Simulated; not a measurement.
`CO[SiH](F)[Se]C` + `[OH][GeH3]` → `CO[SiH](F)[O][GeH3]` + `C[SeH]`  (ligand exchange at the Si–Se bond)

Calculated with an electronic-structure code (gas phase, PBE0-D4/def2-TZVP geometries, no zero-point term in ΔE). CBS: MP2 limit from def2 TZ/QZ plus the TZ coupled-cluster correction, frozen cores. Functionals use def2-TZVPP. For Ge, Se outer-core shells are correlated without core-valence functions, which leaves a few kJ/mol of doubt a bond. Scalar relativity is left out up to krypton. One conformer a species, not always the lowest.

| level | ΔE (eV) |
| --- | --- |
| ωB97X-V | -0.83 |
| HF/def2-TZVPP | -1.09 |
| SCS-MP2/def2-TZVPP | -0.88 |
| CCSD(T)/def2-TZVPP | -0.87 |

What does CCSD(T)/CBS give? (An estimate is asked.)

The program gave: -0.80 eV. The listed levels differ from it by -0.03, -0.29, -0.08, -0.07 eV.

Largest T1 diagnostic among the species: 0.012.

From PBE to PBE0 (25 % exact exchange), in def2-TZVPP and without D4, ΔE moves by −0.08 eV. The D4 term adds +0.03 eV with B3LYP and +0.02 eV with PBE0; it sums over pairs of atoms, weighted by their polarisabilities, and B3LYP, whose exchange is more repulsive, gets the larger term. In def2-TZVPP, CCSD(T) changes the Hartree–Fock value by +0.22 eV (the triples alone add +0.04 eV) and MP2 changes it by +0.28 eV.

B3LYP here is the variant with VWN-RPA as its local correlation; programs differ in this.

CCSD(T)/CBS has its own doubt, a few kJ/mol and more with outer-core shells, so smaller differences from it don't rank the levels.

Wall times of runs on species here (6 to 13 atoms): PBE0-D4/def2-TZVPP single point (4 runs), 0.4 to 4.3 s each on 2 to 4 threads, plus one NVIDIA H100 GPU for 2 of the runs; PBE0-D4/def2-TZVP vibrational analysis (3 runs), 11 s to 1.9 min each on 2 to 4 threads, plus one NVIDIA H100 GPU for one of the runs. They ran on AMD EPYC 7R13 or Intel Xeon 6975P-C (where recorded). Some hosts and some GPUs were shared, and the program was a development build.
